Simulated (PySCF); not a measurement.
The vertical singlet excitations below were computed for one of the candidates. Level of theory: PySCF 2.14.0, density-fitted response routines, TDDFT CAM-B3LYP/def2-SVPD, vertical, gas phase, core orbitals frozen in the response. Geometries: GFN2-xTB, one conformer each.

```json
{"state": "S1", "λ (nm)": "207.5", "f": "0.012"}
{"state": "S2", "λ (nm)": "190.1", "f": "0.0073"}
{"state": "S3", "λ (nm)": "183.0", "f": "0.0028"}
{"state": "S4", "λ (nm)": "175.3", "f": "0.0020"}
{"state": "S5", "λ (nm)": "173.5", "f": "0.124"}
{"state": "S6", "λ (nm)": "168.6", "f": "0.0014"}
{"state": "S7", "λ (nm)": "167.0", "f": "0.063"}
{"state": "S8", "λ (nm)": "161.8", "f": "0.012"}
```

Triplets computed (Tamm–Dancoff): 5.56, 6.15, 6.28 eV.

Orbital energies (eV): HOMO-3 -11.09, HOMO-2 -9.84, HOMO-1 -9.68, HOMO -8.99, LUMO 0.43, LUMO+1 1.05, LUMO+2 1.19.

Question: Which candidate is it?
A. `[SiH2]1C[SiH2]C1F`
B. `F[Si@H](CCl)O[SiH3]`
C. `C=CN([SiH3])[SiH2]F`

Answer: A. Its S1 lies at 5.98 eV; the nearest of the others has S1 at 5.69 eV. S1 is HOMO→LUMO (76%), HOMO→LUMO+2 (12%). Löwdin shares by element: HOMO carbon 34% or more, silicon 29%, fluorine 21% (atoms not listed hold the other 15%); LUMO silicon 35%, carbon 26% (atoms not listed hold the other 39%). At the same level the other candidates give, for their lowest levels:
- `F[Si@H](CCl)O[SiH3]`: 182 nm (f 0.013); 172 nm (f 0.006); 164 nm (f 0.006); 158 nm (f 0.003); 157 nm (f 0.002); T1 6.16 eV; HOMO -9.69, LUMO 0.80 eV
- `C=CN([SiH3])[SiH2]F`: 218 nm (f 0.004); 206 nm (f 0.007); 195 nm (f 0.307); 188 nm (f 0.031); 180 nm (f 0.000); T1 4.16 eV; HOMO -7.87, LUMO 0.78 eV

Without π bonds the low states are Rydberg-like; a valence basis with one diffuse set may place them up to an eV too high.

Timing: 3 timed runs behind this (TDDFT CAM-B3LYP/def2-SVPD; inputs of 12 to 14 atoms) took 25 to 34 s of wall time each, on one thread of Arm Neoverse V1 or Intel Xeon Platinum 8375C (where recorded). Some hosts were shared, so the times are rough.
